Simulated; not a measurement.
Values are calculated unless marked as measured or tabulated.
All-electron atom: Si VI in [He] 2s2 2p5 (the NIST ground configuration).

Level of theory: non-relativistic Kohn-Sham, LDA (Slater exchange, Perdew-Wang correlation), spin-polarised, spherical densities, point nucleus; open shells are filled with parallel spins first (a radial shooting solver on a logarithmic mesh with Libxc functionals).

Energy parts (eV):
| part | energy |
|---|---|
| total | -7572.000 |
| kinetic | 7556.901 |
| electron-nucleus | -17228.972 |
| Hartree | 2565.019 |
| exchange-correlation | -464.948 |

Orbitals (lengths in bohr, moments of r in powers of bohr):
| orbital | occ. | eigenvalue (eV) | <r> | <1/r> |
|---|---|---|---|---|
| 1s up | 1 | -1880.123 | 0.1120 | 13.53 |
| 1s down | 1 | -1878.197 | 0.1119 | 13.54 |
| 2s up | 1 | -230.3739 | 0.5504 | 2.660 |
| 2s down | 1 | -227.2674 | 0.5530 | 2.645 |
| 2p up | 3 | -189.5904 | 0.5057 | 2.577 |
| 2p down | 2 | -186.0991 | 0.5095 | 2.562 |

The highest occupied level is 2p down at -186.10 eV. The electron density at the nucleus is 1755 e/bohr^3. The density falls to 0.001 e/bohr^3 at r = 1.68 bohr. Summed over all electrons, <r^2> = 2.356 bohr^2, which gives a Langevin (diamagnetic) susceptibility term of -1.87 x 10^-6 cm^3/mol. Spin moment in Bohr magnetons: 1. Virial ratio -V/T = 2.00200. The spin density at the nucleus is -0.2328 e/bohr^3 (1s -0.9889, 2s 0.7561), a Fermi contact field of -12.2 T. For comparison, the ionisation energy in NIST's Atomic Spectra Database is 205.28 eV (semi-empirical). In exact Kohn-Sham theory the highest level is minus the ionisation energy, but local and semilocal functionals leave it too shallow, through self-interaction and a potential that decays too fast; potentials with the right tail come closer.

Time and hardware: the run behind this took 0.07 s of wall time on one thread (processor not recorded).
